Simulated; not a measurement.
Reactions of AuBr, SMILES `[Br][Au]`.

Gas-phase electronic energies from the program, PBE0-D4/def2-TZVP geometries. CCSD(T)/CBS is the MP2 limit (def2-TZVPP, def2-QZVPP) plus CCSD(T) − MP2 in def2-TZVPP, frozen cores. This one scheme is used for every species. Functionals use def2-TZVPP. Elements past krypton have def2 core potentials. For Au, Br, Ga, Ge outer-core shells are correlated without core-valence functions, which leaves a few kJ/mol of doubt a bond. Scalar relativity is left out up to krypton. One conformer a species, not always the lowest.

```tsv
reaction	ωB97M-V (kJ/mol)	ωB97X-V (kJ/mol)	HF/CBS(def2) (kJ/mol)	r2SCAN-D4 (kJ/mol)	CCSD(T)/CBS(def2) (kJ/mol)
`[Br][Au]` + H₂O → `[OH][Au]` + HBr	172	168	209	155	170
`[Br][Au]` + `B[CH](F)[GeH3]` → `[F][Au]` + `B[CH]([GeH3])Br`	127	123	141	129	125
`[Br][Au]` + dimethylamine → `C[N](C)[Au]` + HBr	154	153	221	114	126
`[Br][Au]` + `C[O][Ga]([F])[F]` → `C[O][Au]` + `[F][Ga]([F])[Br]`	102	101	138	77	98
```

Largest T1 diagnostic: 0.033, for `C[O][Au]`, so its coupled-cluster energy is less sure.

Wall-clock times of runs on species here (2 to 10 atoms): PBE0-D4/def2-TZVPP single point (12 runs), 0.2 to 7 s each; MP2/def2-QZVPP single point (7 runs), 9 to 46 s each. They ran on 2 to 4 threads of AMD EPYC 7R13 or Arm Neoverse V1 (where recorded). Some hosts were shared with other jobs. The program was a development build.
